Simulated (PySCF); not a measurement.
## Worked example for `CC(=S)S(=O)(=O)O` (C2H4O3S2): proton affinity at atom S3

Atom numbers as in the mapped SMILES `[CH3:1][C:2](=[S:3])[S:4](=[O:5])(=[O:6])[OH:7]`.

Energies: M06-2X/def2-TZVP (PySCF, density fitting, integration grid level 3) on GFN2-xTB structures. Thermal corrections: GFN2-xTB frequencies, unscaled, ideal gas at 298.15 K and 1 bar, quasi-RRHO entropy.

Step: `CC(=[SH+])S(=O)(=O)O` → `CC(=S)S(=O)(=O)O` + H⁺.

```jsonl
{"species": "CC(=[SH+])S(=O)(=O)O", "charge": "1", "multiplicity": "1", "E / Eh": "-1100.924056"}
{"species": "CC(=S)S(=O)(=O)O", "charge": "0", "multiplicity": "1", "E / Eh": "-1100.629572"}
```

Thermal terms, products less reactant: Δ(H − E) = -13.49 kJ/mol, Δ(G − E) = -45.38 kJ/mol (the bare proton has no electronic energy, H = 5/2 RT). 1 Eh = 2625.50 kJ/mol.

Q: What are ΔE, ΔH and ΔG of this step?

A: ΔE = 0.294484 Eh = 773.17 kJ/mol; ΔH = 759.7 kJ/mol; ΔG = 727.8 kJ/mol, all in the gas phase at 298.15 K and 1 bar. The digits show the arithmetic; the method itself can be off by 10 kJ/mol or more.

Caveats: O7 is not listed: the run failed or kept an imaginary mode, or the ion rearranged or equalled another; a site not listed may be the best one.

Run times: 3 timed runs behind this (inputs of 11 to 12 atoms) needed 56 s to 6 min of wall time each, on one thread of Intel Xeon at 2.7 GHz. The hosts were shared with other jobs, which can slow a run.
